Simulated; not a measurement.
Polarisability of the einsteinium ion Es+, [Rn] 5f11 7s1, at imaginary frequency. Method: scalar-relativistic Kohn-Sham, LDA (Slater exchange, VWN5 correlation), spin-polarised, spherical densities, finite nucleus; open shells are filled with parallel spins first (spin-orbit coupling, left out, can overturn this in heavy ions); Fermi nuclear charge, rms radius 5.85 fm (estimated from 0.836 A^(1/3) + 0.57 fm); computed with a radial shooting solver on a logarithmic mesh with Libxc functionals. Response by self-consistent Sternheimer equations with the Hartree and adiabatic LDA kernel, the relativistic mass of each level held fixed and spin-orbit coupling left out.

w (hartree),alpha1(iw) (bohr^3)
0.00266,47.01
0.0143,46.76
0.0360,45.44
0.0697,41.72
0.118,34.91
0.186,26.42
0.280,18.75
0.413,13.15
0.605,9.347
0.892,6.632
1.35,4.480
2.12,2.726
3.59,1.400
6.94,0.5380
17.5,0.1199

Static values: alpha1 = 47.01 bohr^3 (6.967 angstrom^3; uncoupled 78.83). C6 = 411.1, triple-dipole C9 = 12660 atomic units. One-pole (London) frequency 4 C6 / (3 alpha1^2) = 0.248 hartree, against 0.371 for minus the highest occupied eigenvalue.

Cost: the run behind this took 4.3 s of wall time on one thread (processor not recorded).
